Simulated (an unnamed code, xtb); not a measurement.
# Isomers of C2H6BrFSi in order of energy

3 gas-phase structures of C2H6BrFSi, from a drawn sample of its isomers (lower ones may exist). Each was relaxed with GFN2-xTB; where two conformers were screened, the lower at r2SCAN-D4/def2-SVP//GFN2-xTB is listed:

A. `C[Si@@H](F)CBr`, a singlet
B. `C[Si](C)(F)Br`, a singlet
C. `C[Si@@H](Br)CF`, a singlet

**Question.** Make a reasoned guess at their ranking by r2SCAN-D4/def2-SVP//GFN2-xTB single-point energy.

**Answer.** Calculated order at r2SCAN-D4/def2-SVP//GFN2-xTB: B (0.0), A (174.8), C (249.0) kJ/mol.

Energies above the lowest of each column, in kJ/mol; the last columns are at r2SCAN-D4/def2-SVP geometries:

```json
{"structure": "B", "GFN2-xTB": "0.0", "HF/STO-3G": "0.0", "r2SCAN-D4/def2-SVP//GFN2-xTB": "0.0", "r2SCAN-D4/def2-SVP": "0.0", "CCSD(T)/def2-SVP + ΔMP2/def2-TZVPP": "0.0"}
{"structure": "A", "GFN2-xTB": "118.4", "HF/STO-3G": "163.7", "r2SCAN-D4/def2-SVP//GFN2-xTB": "174.8", "r2SCAN-D4/def2-SVP": "174.8", "CCSD(T)/def2-SVP + ΔMP2/def2-TZVPP": "166.0"}
{"structure": "C", "GFN2-xTB": "167.0", "HF/STO-3G": "121.8", "r2SCAN-D4/def2-SVP//GFN2-xTB": "249.0", "r2SCAN-D4/def2-SVP": "247.2", "CCSD(T)/def2-SVP + ΔMP2/def2-TZVPP": "262.0"}
```

Every level run on B puts it lowest or level with the lowest. Flexible structures stand in one conformer each, not always the lowest. The ΔMP2 step shifts differences by up to 19.1 kJ/mol, which makes them less sure. ΔMP2 is the change of the MP2 energy from the smaller to the larger basis.

Programs: unnamed code, xtb 6.7.1.

Wall times with 11 atoms in the input: unnamed code (15 runs), 1.1 to 52 s each. They ran on 2 threads of Intel Xeon at 2.5 GHz (Skylake/Cascade Lake). Each time covers all that its run computed. The hosts were shared, and the unnamed code was a development build.
